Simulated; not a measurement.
All-electron atom: neutral rhenium in [Xe] 4f14 5d5 6s1.5 6p0.5 (fractional occupations, a model configuration). Calculated with a radial shooting solver on a logarithmic mesh with Libxc functionals: Dirac Kohn-Sham, LDA (Slater exchange, Perdew-Wang correlation), spin-unpolarised, spherical densities, finite nucleus; open shells fill j = l - 1/2 first; Fermi nuclear charge, rms radius 5.3698 fm.

Spin-orbit splittings of the eigenvalues, e(l+1/2) - e(l-1/2), with zeta = 2 splitting/(2l+1) and mean radii in bohr:

shell  occ.  splitting (eV)  zeta (eV)  <r> j=l-1/2  <r> j=l+1/2
2p        6            1438      958.7      0.06248      0.07056
3p        6           312.2      208.1       0.1871       0.2020
3d       10           67.83      27.13       0.1765       0.1811
4p        6           73.08      48.72       0.4451       0.4788
4d       10           13.51      5.402       0.4936       0.5051
4f       14           2.515     0.7187       0.5763       0.5851
5p        6           11.07      7.380        1.137        1.241
5d        5          0.8871     0.3548        1.879        1.967
6p      0.5          0.5681     0.3788        4.199        4.739

Run time: the run behind this needed 0.15 s of wall time on one thread (processor not recorded).
